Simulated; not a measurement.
The numbers below are computed, except where a source is named.
Ge, 32 electrons, occupied as [Ar] 3d10 4p4 (not the ground configuration).

Code: a radial shooting solver on a logarithmic mesh with Libxc functionals. Model: scalar-relativistic Kohn-Sham, PBE, spin-unpolarised, spherical densities, point nucleus.

Energy parts (hartree):
part                       energy
total                 -2098.23801
kinetic                2136.22586
electron-nucleus      -5053.49535
Hartree                 898.41983
exchange-correlation    -79.38835

Orbitals (lengths in bohr, moments of r in powers of bohr; r(max) is where P^2 peaks):
orbital	occ.	eigenvalue (hartree)	<r>	<r^2>	<r^4>	r(max)
1s	2	-402.9444	0.04700	0.002973	0.00002275	0.03073
2s	2	-50.53585	0.2100	0.05203	0.004692	0.1760
2p	6	-44.17516	0.1837	0.04136	0.003442	0.1412
3s	2	-6.31938	0.6241	0.4493	0.3256	0.5425
3p	6	-4.37602	0.6467	0.4923	0.4209	0.5432
3d	10	-1.20053	0.7317	0.6847	1.148	0.5037
4s	0	-0.49778	2.057	4.878	39.53	1.712
4p	4	-0.19132	2.699	8.605	136.4	2.132

The highest occupied level is 4p at -5.206 eV. The configuration is held as typed, so some empty levels lie below it. The density falls to 0.001 e/bohr^3 at r = 4.64 bohr.

Cost: the calculation behind this took 0.1 s of wall time on one thread (processor not recorded).
